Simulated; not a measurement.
Polarisability of the dubnium ion Db2+, [Rn] 5f14 6d2 7s1, at imaginary frequency. Calculated with a radial shooting solver on a logarithmic mesh with Libxc functionals: scalar-relativistic Kohn-Sham, exchange-only LDA, spin-polarised, spherical densities, finite nucleus; open shells are filled with parallel spins first (spin-orbit coupling, left out, can overturn this in heavy ions); Fermi nuclear charge, rms radius 5.96 fm (estimated from 0.836 A^(1/3) + 0.57 fm). Response by self-consistent Sternheimer equations with the Hartree and adiabatic exchange-only LDA kernel, the relativistic mass of each level held fixed and spin-orbit coupling left out.

w (hartree),alpha1(iw) (bohr^3)
0.00266,24.25
0.0143,24.21
0.0360,23.97
0.0697,23.23
0.118,21.63
0.186,18.96
0.280,15.49
0.413,11.86
0.605,8.648
0.892,6.060
1.35,4.045
2.12,2.486
3.59,1.323
6.94,0.5358
17.5,0.1233

Static values: alpha1 = 24.25 bohr^3 (3.594 angstrom^3; uncoupled 39.14). C6 = 197.7, triple-dipole C9 = 3152 atomic units. One-pole (London) frequency 4 C6 / (3 alpha1^2) = 0.448 hartree, against 0.686 for minus the highest occupied eigenvalue.

Timing: the run behind this took 2.2 s of wall time on one thread (processor not recorded).
